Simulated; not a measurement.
Relaxation of [ZrCl2(OH)]+ (multiplicity 1). Method: PBE0/def2-TZVP with def2 ECPs, unrestricted.

Input:
```yaml
crystal:
  periodic: [false, false, false]
  atoms:
    - { symbol: Zr, position_ang: [-0.5796, 0.4897, 0.3058] }
    - { symbol: Cl, position_ang: [-1.8211, -1.1576, -0.4588] }
    - { symbol: Cl, position_ang: [-0.4037, 1.7661, -1.5272] }
    - { symbol: O, position_ang: [1.0659, -0.2351, 0.6667] }
    - { symbol: H, position_ang: [1.7384, -0.8631, 1.0135] }
basis:
  gaussian: { orbitals: def2-TZVP }
hamiltonian:
  xc: pbe0
total_charge: 1
magnetization:
  spin_polarized: true
  initial_magnetization: 0
relax:
  f_tol: 0.004
  max_steps: 150
  escape_saddle: false
```

Output:

```
[...]
integrals: 0.08 GiB planned
1130 factors; their error is unknown
mean field: 0.93 GiB planned
mean field evaluation 1: about -28364.1128 eV, gradient 6.3e1 eV
mean field evaluation 2: about -28225.0418 eV, gradient 1.7e2 eV
mean field evaluation 4: about -28377.2787 eV, gradient 1.1e1 eV
mean field evaluation 8: about -28377.9181 eV, gradient 1.2e-1 eV
mean field evaluation 16: about -28378.0201 eV, gradient 3.8e-4 eV
mean field -28378.02014542 eV, -1042.8730050312 hartree, gradient 3.6e-5 eV, S^2 0.000000; 0 other end points of the search recorded, 0 dependent functions left out
the calculation of the forces begins
reference -28378.02018738 eV, -1042.8730065733 hartree; 27, 27 occupied and 124, 124 virtual orbitals, 1130 factors
relax step   1: F+E_penalty+E_count = -28378.02014542 eV  Δ(F+E_penalty+E_count) = +0.000e0 eV  max|allowed force component| = 1.180e0 eV/Å  Δτ_max = 0.0000 Å  (33 SCF iters, accepted)
these checks for a lower state are left out or cut short: starts, cluster_reference, orbital_swaps, neighbouring_geometries, increment
integrals: 0.08 GiB planned
1130 factors; their error is unknown
mean field: 0.92 GiB planned
mean field -28378.10400970 eV, -1042.8760869867 hartree, gradient 1.2e-5 eV, S^2 0.000000; 0 other end points of the search recorded, 0 dependent functions left out
the calculation of the forces begins
reference -28378.10405171 eV, -1042.8760885306 hartree; 27, 27 occupied and 124, 124 virtual orbitals, 1130 factors
relax step   2: F+E_penalty+E_count = -28378.10400970 eV  Δ(F+E_penalty+E_count) = -8.386e-2 eV  max|allowed force component| = 1.449e0 eV/Å  Δτ_max = 0.1686 Å  (38 SCF iters, accepted)
these checks for a lower state are left out or cut short: starts, cluster_reference, orbital_swaps, neighbouring_geometries, increment
integrals: 0.08 GiB planned
1130 factors; their error is unknown
mean field: 0.92 GiB planned
mean field evaluation 32: about -28378.1356 eV, gradient 5.8e-5 eV
mean field -28378.13564002 eV, -1042.8772493796 hartree, gradient 7.0e-6 eV, S^2 0.000000; 0 other end points of the search recorded, 0 dependent functions left out
the calculation of the forces begins
reference -28378.13568123 eV, -1042.8772508938 hartree; 27, 27 occupied and 124, 124 virtual orbitals, 1130 factors
relax step   3: F+E_penalty+E_count = -28378.13564002 eV  Δ(F+E_penalty+E_count) = -3.163e-2 eV  max|allowed force component| = 1.876e0 eV/Å  Δτ_max = 0.1865 Å  (39 SCF iters, accepted)
these checks for a lower state are left out or cut short: starts, cluster_reference, orbital_swaps, neighbouring_geometries, increment
integrals: 0.08 GiB planned
1130 factors; their error is unknown
mean field: 0.92 GiB planned
mean field -28378.18786604 eV, -1042.8791686504 hartree, gradient 2.4e-5 eV, S^2 0.000000; 0 other end points of the search recorded, 0 dependent functions left out
the calculation of the forces begins
reference -28378.18790782 eV, -1042.8791701858 hartree; 27, 27 occupied and 124, 124 virtual orbitals, 1130 factors
relax step   4: F+E_penalty+E_count = -28378.18786604 eV  Δ(F+E_penalty+E_count) = -5.223e-2 eV  max|allowed force component| = 1.671e-1 eV/Å  Δτ_max = 0.0943 Å  (37 SCF iters, accepted)
these checks for a lower state are left out or cut short: starts, cluster_reference, orbital_swaps, neighbouring_geometries, increment
integrals: 0.08 GiB planned
1130 factors; their error is unknown
mean field: 0.92 GiB planned
mean field -28378.18884542 eV, -1042.8792046421 hartree, gradient 2.4e-5 eV, S^2 0.000000; 0 other end points of the search recorded, 0 dependent functions left out
the calculation of the forces begins
reference -28378.18888725 eV, -1042.8792061790 hartree; 27, 27 occupied and 124, 124 virtual orbitals, 1130 factors
relax step   5: F+E_penalty+E_count = -28378.18884542 eV  Δ(F+E_penalty+E_count) = -9.794e-4 eV  max|allowed force component| = 4.731e-2 eV/Å  Δτ_max = 0.0135 Å  (34 SCF iters, accepted)
these checks for a lower state are left out or cut short: starts, cluster_reference, orbital_swaps, neighbouring_geometries, increment
integrals: 0.08 GiB planned
1130 factors; their error is unknown
mean field: 0.92 GiB planned
mean field -28378.18945369 eV, -1042.8792269953 hartree, gradient 2.6e-5 eV, S^2 0.000000; 0 other end points of the search recorded, 0 dependent functions left out
the calculation of the forces begins
reference -28378.18949551 eV, -1042.8792285322 hartree; 27, 27 occupied and 124, 124 virtual orbitals, 1130 factors
relax step   6: F+E_penalty+E_count = -28378.18945369 eV  Δ(F+E_penalty+E_count) = -6.083e-4 eV  max|allowed force component| = 2.681e-2 eV/Å  Δτ_max = 0.0256 Å  (34 SCF iters, accepted)
these checks for a lower state are left out or cut short: starts, cluster_reference, orbital_swaps, neighbouring_geometries, increment
integrals: 0.08 GiB planned
1130 factors; their error is unknown
mean field: 0.92 GiB planned
mean field evaluation 64: about -28378.1896 eV, gradient 2.4e-5 eV
mean field -28378.18959792 eV, -1042.8792322960 hartree, gradient 2.4e-5 eV, S^2 0.000000; 0 other end points of the search recorded, 0 dependent functions left out
the calculation of the forces begins
reference -28378.18963976 eV, -1042.8792338334 hartree; 27, 27 occupied and 124, 124 virtual orbitals, 1130 factors
relax step   7: F+E_penalty+E_count = -28378.18959792 eV  Δ(F+E_penalty+E_count) = -1.442e-4 eV  max|allowed force component| = 7.347e-3 eV/Å  Δτ_max = 0.0056 Å  (35 SCF iters, accepted)
these checks for a lower state are left out or cut short: starts, cluster_reference, orbital_swaps, neighbouring_geometries, increment
integrals: 0.08 GiB planned
1130 factors; their error is unknown
mean field: 0.92 GiB planned
mean field -28378.18960296 eV, -1042.8792324811 hartree, gradient 8.4e-6 eV, S^2 0.000000; 0 other end points of the search recorded, 0 dependent functions left out
the calculation of the forces begins
reference -28378.18964479 eV, -1042.8792340184 hartree; 27, 27 occupied and 124, 124 virtual orbitals, 1130 factors
relax step   8: F+E_penalty+E_count = -28378.18960296 eV  Δ(F+E_penalty+E_count) = -5.039e-6 eV  max|allowed force component| = 4.524e-4 eV/Å  Δτ_max = 0.0011 Å  (28 SCF iters, accepted)
integrals: 0.08 GiB planned
1130 factors; their error is unknown
mean field: 0.92 GiB planned
mean field -28378.18960296 eV, -1042.8792324811 hartree, gradient 9.2e-6 eV, S^2 0.000000; 1 other end points of the search recorded, 0 dependent functions left out
the calculation of the forces begins
reference -28378.18964479 eV, -1042.8792340184 hartree; 27, 27 occupied and 124, 124 virtual orbitals, 1130 factors
Total energy: -28378.18964479 eV, -1042.8792340184 hartree
Atom 0 at    -0.606209     0.422455     0.232224 Å, force     0.000440    -0.000171     0.000239 eV/Å
Atom 1 at    -1.989126    -1.256393    -0.412947 Å, force    -0.000132    -0.000319     0.000116 eV/Å
Atom 2 at    -0.254771     1.834589    -1.508357 Å, force     0.000222     0.000275    -0.000091 eV/Å
Atom 3 at     0.999685    -0.279990     0.792782 Å, force    -0.000452     0.000148    -0.000278 eV/Å
Atom 4 at     1.850321    -0.720660     0.896298 Å, force    -0.000077     0.000067     0.000014 eV/Å
Dipole moment:     0.212588     0.199048     0.898324 e Å
```

Vibrations at the relaxed geometry, end of the output:

```
integrals: 0.08 GiB planned
1130 factors; their error is unknown
mean field: 0.92 GiB planned
mean field -28378.18960848 eV, -1042.8792326840 hartree, gradient 2.6e-6 eV, S^2 0.000000; 0 other end points of the search recorded, 0 dependent functions left out
the calculation of the forces begins
reference -28378.18965031 eV, -1042.8792342212 hartree; 27, 27 occupied and 124, 124 virtual orbitals, 1130 factors
Total energy: -28378.18965458 eV, -1042.8792343780 hartree
Atom 0 at    -0.606209     0.422455     0.232224 Å, force     0.000053     0.000143     0.000491 eV/Å
Atom 1 at    -1.989126    -1.256393    -0.412947 Å, force     0.000009    -0.000358     0.000045 eV/Å
Atom 2 at    -0.254771     1.834589    -1.508357 Å, force     0.000321     0.000121    -0.000104 eV/Å
Atom 3 at     0.999685    -0.279990     0.792782 Å, force    -0.000316     0.000034    -0.000437 eV/Å
Atom 4 at     1.850321    -0.720660     0.896298 Å, force    -0.000067     0.000059     0.000005 eV/Å
Dipole moment:     0.212588     0.199048     0.898324 e Å
Vibrations: 99.26 127.62 161.55 344.45 449.49 472.55 497.08 826.61 3854.23 cm⁻¹, zero-point energy 0.423582 eV
```

Outcome: the intended bonds are there, in a shape that is pyramidal, angles summing to 329°; minimum. Spin–orbit coupling is left out, which matters for heavy atoms. No other multiplicity that converged ends lower. <S²> = 0.00. Bonds are judged by distance (1.2 times the sum of covalent radii, 1.32 for bridging hydrogen, 1.5 where pieces are held stiffly; atoms across a flat four-ring of two O, N, S or halogen bridges, and doubly bridged s-block atoms, are not joined).
